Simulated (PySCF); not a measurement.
A PySCF script (with the pyscf-properties extension) for the NMR shieldings of `B(CBB(F)Br)(F)F`, CH₃B₃BrF₃, on a GFN2-xTB geometry:

```python
import basis_set_exchange as bse
import numpy as np
from pyscf import gto, dft
from pyscf.prop import nmr

atoms = """
F     1.329495    1.985732    1.565063
B     1.548898    1.063869    0.647744
Br    3.351420    0.468541    0.591469
B     0.434362    0.446073   -0.416921
C    -0.355635   -0.891259   -0.123673
B    -1.648458   -0.485915    0.685474
F    -1.660061   -0.386783    1.997630
F    -2.791901   -0.185422    0.110057
H     0.228828    0.958980   -1.452870
H     0.222996   -1.579220    0.492257
H    -0.654520   -1.391927   -1.042352
"""
names = dict.fromkeys(["F", "B", "Br", "C", "H"], "pcSseg-1")
basis = {el: gto.basis.parse(bse.get_basis(n, elements=[el], fmt="nwchem")) for el, n in names.items()}
mol = gto.M(atom=atoms, basis=basis, charge=0, verbose=0)
mf = dft.RKS(mol, xc="PBE0")
mf.grids.level = 2
mf.grids.alignment = dft.numint.BLKSIZE   # the property module wants whole blocks of grid points
mf.conv_tol = 1e-9
mf.kernel()

calc = nmr.RKS(mf)   # GIAO
C = mf.mo_coeff
Co = C[:, mf.mo_occ > 0]
resp = mf.gen_response(singlet=True, hermi=2)
def vind(x):   # induced exchange potential for any number of trial vectors
    d = np.einsum("pi,xij,qj->xpq", C, 2 * x.reshape(-1, C.shape[1], Co.shape[1]), Co, optimize=True)
    return np.einsum("xpq,pi,qj->xij", resp(d - d.transpose(0, 2, 1)), C, Co, optimize=True).ravel()
mo1, _ = nmr.rhf.solve_mo1(calc, with_cphf=vind)
sigma = calc.kernel(mo1)
for i, s in enumerate(sigma):   # ppm
    w = np.linalg.eigvalsh((s + s.T) / 2)
    print("%2d %-2s iso %8.1f  s11 %8.1f  s22 %8.1f  s33 %8.1f" % (i, mol.atom_pure_symbol(i), w.mean(), *w))
```

Q: Give the expected output.

A: 
```
 0 F  iso    142.0  s11    -26.7  s22     24.9  s33    427.8
 1 B  iso     41.3  s11    -22.9  s22     59.1  s33     87.7
 2 Br iso   2195.9  s11   1476.1  s22   2498.3  s33   2613.3
 3 B  iso     11.8  s11    -64.7  s22    -34.2  s33    134.4
 4 C  iso    155.7  s11     99.0  s22    160.4  s33    207.7
 5 B  iso     74.8  s11     53.7  s22     80.1  s33     90.5
 6 F  iso    228.1  s11     44.4  s22    286.2  s33    353.7
 7 F  iso    226.1  s11     39.8  s22    286.0  s33    352.4
 8 H  iso     23.2  s11     15.6  s22     26.0  s33     27.9
 9 H  iso     29.2  s11     26.3  s22     28.8  s33     32.6
10 H  iso     29.1  s11     26.3  s22     27.3  s33     33.6
```

These numbers come from an equivalent density-fitted implementation of the same equations, which agrees with the script to about 0.01 ppm for H and up to a few tenths of a ppm for heavy atoms, so last digits may differ.

Relativistic effects, spin–orbit coupling among them, are left out; they matter for Br and for the light atoms bonded to it.

Size and cost of the density-fitted run: 175 basis functions, 45 s wall time on 1 thread of an Arm Neoverse N1, shared host; peak memory 0.76 GiB.
